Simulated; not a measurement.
All-electron atom: Rn III in [Hg] 6p4.

All-electron calculation, Dirac Kohn-Sham, LDA (Slater exchange, Perdew-Wang correlation), spin-unpolarised, spherical densities, finite nucleus; open shells fill j = l - 1/2 first; Fermi nuclear charge, rms radius 5.6915 fm. Program: a radial shooting solver on a logarithmic mesh with Libxc functionals.

Energy parts (eV):
total: -642150.48
kinetic: 760447.03
electron-nucleus: -1634503.42
Hartree: 243096.30
exchange-correlation: -11190.40

Orbitals (lengths in bohr, moments of r in powers of bohr; <r^-3> diverges for s and p1/2):
| orbital | occ. | eigenvalue (eV) | <r^4> | <r^-3> |
|---|---|---|---|---|
| 1s1/2 | 2 | -98300.02 | 2.793e-07 | - |
| 2s1/2 | 2 | -17901.89 | 0.00003916 | - |
| 2p1/2 | 2 | -17239.89 | 0.00002277 | - |
| 2p3/2 | 4 | -14492.32 | 0.00003894 | 27690 |
| 3s1/2 | 2 | -4404.080 | 0.001404 | - |
| 3p1/2 | 2 | -4100.601 | 0.001203 | - |
| 3p3/2 | 4 | -3479.312 | 0.001782 | 6667 |
| 3d3/2 | 4 | -2980.877 | 0.001150 | 1178 |
| 3d5/2 | 6 | -2850.676 | 0.001291 | 940.2 |
| 4s1/2 | 2 | -1063.587 | 0.02979 | - |
| 4p1/2 | 2 | -929.4096 | 0.03088 | - |
| 4p3/2 | 4 | -772.9788 | 0.04469 | 1689 |
| 4d3/2 | 4 | -554.3471 | 0.04939 | 274.8 |
| 4d5/2 | 6 | -525.1920 | 0.05495 | 213.8 |
| 4f5/2 | 6 | -239.4690 | 0.07013 | 49.69 |
| 4f7/2 | 8 | -232.4221 | 0.07409 | 46.86 |
| 5s1/2 | 2 | -220.1447 | 0.6230 | - |
| 5p1/2 | 2 | -171.2804 | 0.7938 | - |
| 5p3/2 | 4 | -138.3000 | 1.186 | 352.6 |
| 5d3/2 | 4 | -68.0611 | 2.566 | 43.00 |
| 5d5/2 | 6 | -63.5953 | 2.931 | 32.81 |
| 6s1/2 | 2 | -40.2858 | 19.59 | - |
| 6p1/2 | 2 | -28.1359 | 35.31 | - |
| 6p3/2 | 2 | -23.7271 | 54.78 | 46.13 |

The highest occupied level is 6p3/2 at -23.727 eV. The electron density at the nucleus is 3.744e+06 e/bohr^3. Summed over all electrons, <r^2> = 55.27 bohr^2, which gives a Langevin (diamagnetic) susceptibility term of -43.8 x 10^-6 cm^3/mol.

The run behind this took 0.16 s (wall time) on one thread (processor not recorded).
